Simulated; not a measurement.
Ionisation ladder of europium, from Eu to Eu21+. Each ion is in the ground configuration listed by NIST, and IE = E(next ion) - E(this ion). Method: Dirac Kohn-Sham, relativistic LDA (MacDonald-Vosko exchange, VWN5 correlation), spin-unpolarised, spherical densities, finite nucleus; open shells fill j = l - 1/2 first; Fermi nuclear charge, rms radius 5.1115 fm; computed with a radial shooting solver on a logarithmic mesh with Libxc functionals.

| species | configuration | IE, Delta-SCF (eV) | -e(HOMO) (eV) | HOMO | IE, NIST (eV) | kind | error (eV) |
|---|---|---|---|---|---|---|---|
| Eu | [Xe] 4f7 6s2 | 6.201 | 2.585 | 4f7/2 | 5.670 | exp. | +0.531 |
| Eu+ | [Xe] 4f7 6s1 | 11.401 | 8.757 | 6s1/2 | 11.24 | semi-emp. | +0.161 |
| Eu2+ | [Xe] 4f7 | 24.321 | 16.095 | 4f7/2 | 24.84 | semi-emp. | -0.519 |
| Eu3+ | [Xe] 4f6 | 43.427 | 33.739 | 4f5/2 | 42.9 | semi-emp. | +0.487 |
| Eu4+ | [Xe] 4f5 | 71.813 | 53.516 | 4f5/2 | - |  | - |
| Eu5+ | [Kr] 4d10 4f5 5s2 5p5 | 86.298 | 69.486 | 4f5/2 | 89 | theory | -2.702 |
| Eu6+ | [Kr] 4d10 4f5 5s2 5p4 | 101.26 | 86.177 | 4f5/2 | 105 | theory | -3.7 |
| Eu7+ | [Kr] 4d10 4f5 5s2 5p3 | 116.66 | 103.54 | 4f5/2 | 120 | theory | -3.3 |
| Eu8+ | [Kr] 4d10 4f5 5s2 5p2 | 138.59 | 121.54 | 4f5/2 | 144 | theory | -5.4 |
| Eu9+ | [Kr] 4d10 4f5 5s2 5p1 | 155.35 | 140.65 | 4f5/2 | 161 | theory | -5.6 |
| Eu10+ | [Kr] 4d10 4f5 5s2 | 174.01 | 160.34 | 4f5/2 | 183 | theory | -9.0 |
| Eu11+ | [Kr] 4d10 4f4 5s2 | 202.42 | 187.95 | 4f5/2 | 213 | theory | -10.6 |
| Eu12+ | [Kr] 4d10 4f3 5s2 | 232.35 | 217.14 | 4f5/2 | 243 | theory | -10.6 |
| Eu13+ | [Kr] 4d10 4f2 5s2 | 262.00 | 247.81 | 4f5/2 | 263 | theory | -1.0 |
| Eu14+ | [Kr] 4d10 4f2 5s1 | 281.55 | 271.17 | 4f5/2 | 281 | theory | +0.5 |
| Eu15+ | [Kr] 4d10 4f2 | 311.57 | 294.92 | 4f5/2 | 311 | theory | +0.6 |
| Eu16+ | [Kr] 4d10 4f1 | 345.73 | 328.43 | 4f5/2 | 344.4 | semi-emp. | +1.3 |
| Eu17+ | [Kr] 4d10 | 518.98 | 500.89 | 4d5/2 | 518 | theory | +1.0 |
| Eu18+ | [Kr] 4d9 | 555.62 | 537.19 | 4d5/2 | 553 | theory | +2.6 |
| Eu19+ | [Kr] 4d8 | 592.94 | 574.17 | 4d5/2 | 590 | theory | +2.9 |
| Eu20+ | [Kr] 4d7 | 630.90 | 611.81 | 4d5/2 | 630 | theory | +0.9 |
| Eu21+ | [Kr] 4d6 | 669.52 | 650.10 | 4d5/2 | 667 | theory | +2.5 |

Reference values: NIST Atomic Spectra Database (exp. = measured, semi-emp. = semi-empirical, theory = theoretical value adopted there). Errors are taken from the NIST values before rounding. The ionisation energy per charge of the ion left behind rises most, in proportion, at Eu2+ ([Xe] 4f7), from 5.701 to 8.107 eV. Against the entries that are not theoretical the mean signed error is +2.0 % and the largest +9.4 %. Spin polarisation and multiplet splitting are left out, so open shells lie too high by an amount that depends on their filling.

Beside tabulated values, note that spin-unpolarised runs miss the spin-polarisation part of the exchange energy of open shells. No tabulated value is given for the 4+ ions of Nd, Pm and Eu to Yb, where it belongs to another shell than the one emptied here.

Run times: 23 timed runs behind this took 0.11 to 3.6 s of wall time each (median 0.15 s), on one thread (processor not recorded).
